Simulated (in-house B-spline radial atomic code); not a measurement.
Levels of two electrons outside the [Ar] 3d10 4s2 4p6 core along the 38-electron series, above the ground level 4d2 J2; labels give the leading configuration and J, and a prime marks the next level of the same label. Computed with an all-electron radial atomic-structure program (B-spline basis): configuration interaction with many-body perturbation theory for the core, Breit and QED.

```csv
ion,Z,first ionisation energy (eV),excitation of 4d2 J2' (eV),core correlation Breit and QED part of 4d2 J2' (eV),excitation of 4d2 J4 (eV),core correlation Breit and QED part of 4d2 J4 (eV),excitation of 4d2 J2'' (eV),core correlation Breit and QED part of 4d2 J2'' (eV),excitation of 4d2 J3 (eV),core correlation Breit and QED part of 4d2 J3 (eV)
Fr49+,87,2707.4,47.972,-0.60922,49.96,-0.9721,93.979,-1.0477,43.115,-0.50436
Ra50+,88,2808.0,50.784,-0.637,52.822,-1.01,99.585,-1.1004,45.846,-0.53396
Ac51+,89,2910.5,53.724,-0.66574,55.81,-1.049,105.45,-1.155,48.705,-0.56468
Th52+,90,3014.9,56.795,-0.69548,58.928,-1.0892,111.57,-1.2116,51.694,-0.59653
Pa53+,91,?,?,?,?,?,?,?,?,?
U54+,92,?,?,?,?,?,?,?,?,?
Np55+,93,3339.3,66.837,-0.79106,69.108,-1.2171,131.59,-1.3938,61.49,-0.69939
Pu56+,94,3451.2,70.475,-0.82517,72.791,-1.2623,138.85,-1.459,65.046,-0.73621
```

(1) Fill in the row of Pa53+.

(2) Fill in the row of U54+.

Results:

(1) first ionisation energy (eV): 3121.1; excitation of 4d2 J2' (eV): 60.001; core correlation Breit and QED part of 4d2 J2' (eV): -0.72627; excitation of 4d2 J4 (eV): 62.181; core correlation Breit and QED part of 4d2 J4 (eV): -1.1306; excitation of 4d2 J2'' (eV): 117.96; core correlation Breit and QED part of 4d2 J2'' (eV): -1.2702; excitation of 4d2 J3 (eV): 54.819; core correlation Breit and QED part of 4d2 J3 (eV): -0.6296.

(2) first ionisation energy (eV): 3229.3; excitation of 4d2 J2' (eV): 63.348; core correlation Breit and QED part of 4d2 J2' (eV): -0.75814; excitation of 4d2 J4 (eV): 65.574; core correlation Breit and QED part of 4d2 J4 (eV): -1.1732; excitation of 4d2 J2'' (eV): 124.64; core correlation Breit and QED part of 4d2 J2'' (eV): -1.331; excitation of 4d2 J3 (eV): 58.083; core correlation Breit and QED part of 4d2 J3 (eV): -0.66388.

Time and hardware: 8 timed runs behind this took 37 s to 3.2 min of wall time each (median 1.7 min), on one thread (processor not recorded).
